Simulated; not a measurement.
Consider the ligand exchange at the Si–N bond: `CN(C)N[SiH3]` + `OB(Cl)CF` → `FCB(Cl)O[SiH3]` + `CN(C)N`.

Computed with an electronic-structure code on PBE0-D4/def2-TZVP structures; ΔE is electronic, products minus reactants. CCSD(T)/CBS adds triple-zeta CCSD(T) − MP2 to the extrapolated MP2 energy (def2 sets, frozen cores). This one scheme is used for every species. DFT in def2-TZVPP. Each species was taken in one conformer, which may not be the lowest.

| level | ΔE (kJ/mol) |
| --- | --- |
| PBE-D4 | -46.0 |
| PBE0-D4 | -48.7 |
| B2PLYP | -55.6 |
| r2SCAN | -53.5 |
| MP2/def2-TZVPP | -53.2 |
| CCSD(T)/def2-TZVPP | -54.4 |
| SCS-MP2/def2-QZVPP | -56.8 |
| HF/CBS(def2) | -67.3 |

Question: What does CCSD(T)/CBS give? (Best estimate.)

Answer: the program gave: -55.3 kJ/mol. The listed levels differ from it by 9.3, 6.6, -0.3, 1.8, 2.1, 0.9, -1.5, -12.0 kJ/mol.

Largest T1 diagnostic among the species: 0.012.

In def2-TZVPP, CCSD(T) changes the Hartree–Fock value by +12.2 kJ/mol (the triples alone add +1.4 kJ/mol) and MP2 changes it by +13.4 kJ/mol.

CCSD(T)/CBS has its own doubt, a few kJ/mol and more with outer-core shells, so smaller differences from it don't rank the levels.

Wall times of runs on species here: CCSD(T)/def2-TZVPP single point (4 runs), 9 s to 15 min each. They ran on 2 to 4 threads of various AMD EPYC and Arm Neoverse processors, plus one NVIDIA H100 GPU for one of the runs. Shared hosts and GPUs; development build.
